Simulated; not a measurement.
Cn I, configuration [Rn] 5f14 6d10 7s2 (a chosen configuration; the ground configuration is not known). Calculated with a radial shooting solver on a logarithmic mesh with Libxc functionals: scalar-relativistic Kohn-Sham, LDA (Slater exchange, Perdew-Wang correlation), spin-polarised, spherical densities, point nucleus.

Normalised radial functions P(r) = r R(r), r in bohr:

```
   r/bohr * 5f, o 6p, + 6d (the largest magnitude, 1.32, reaches the edge; | marks zero, & curves that meet)
 0.001028                             &
 0.001438                             &
 0.001997                             &
 0.002794                             &o
  0.00391                             &o
 0.005428                             &o
 0.007595                             & o
  0.01054                             &  o
  0.01475                             &   o
  0.02065                             *+   o
  0.02866                             * + o
  0.04011                             |*o+
  0.05568                          o  |  *+
  0.07791                       o     |   + *
    0.109                         o   |+         *
   0.1513                         +   |    o         *
   0.2118                       +     |        o   *
   0.2963                            o+*
   0.4114            *   o            |      +
   0.5757  *                      o   |      +
   0.7991      *                 +    |               o
    1.118              + *            |                      o
    1.565            +            *   |             o
    2.172                 +          *|    o
     3.04                       +     *o
    4.254                           + &
    5.905                            +&
    8.263                             &
    11.47                             &
    16.05                             &
```

5f: eigenvalue -72.535 eV, 1 radial node at r = 0.301 bohr, <r> = 0.710 bohr, 90 % of the charge inside 1.07 bohr. 6p: eigenvalue -61.377 eV, 4 radial nodes at r = 0.0453, 0.128, 0.287, 0.615 bohr, <r> = 1.17 bohr, 90 % of the charge inside 1.66 bohr. 6d: eigenvalue -8.258 eV, 3 radial nodes at r = 0.118, 0.302, 0.709 bohr, <r> = 1.75 bohr, 90 % of the charge inside 2.69 bohr.

Timing: the run behind this took 0.58 s (wall time) on one thread (processor not recorded).
